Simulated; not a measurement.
The gradient vanishes at this geometry of germylsilane.

```xyz
8

Si    -1.2004     0.1215     0.0171
Ge     1.1765    -0.1194    -0.0170
H     -1.8200    -0.9781     0.8202
H     -1.5767     1.4339     0.6288
H     -1.7462     0.0661    -1.3747
H      1.5813    -1.4718    -0.6523
H      1.8314     1.0160    -0.8408
H      1.7542    -0.0684     1.4184
```
Charge 0, spin multiplicity 1.

Problem. Is this stationary point a minimum or a saddle point for PBE/def2-TZVP, restricted as run? Give the evidence from the Hessian.

Solution. Minimum. Modes (cm⁻¹): 117, 344, 347, 347, 571, 571 (the lowest ones).
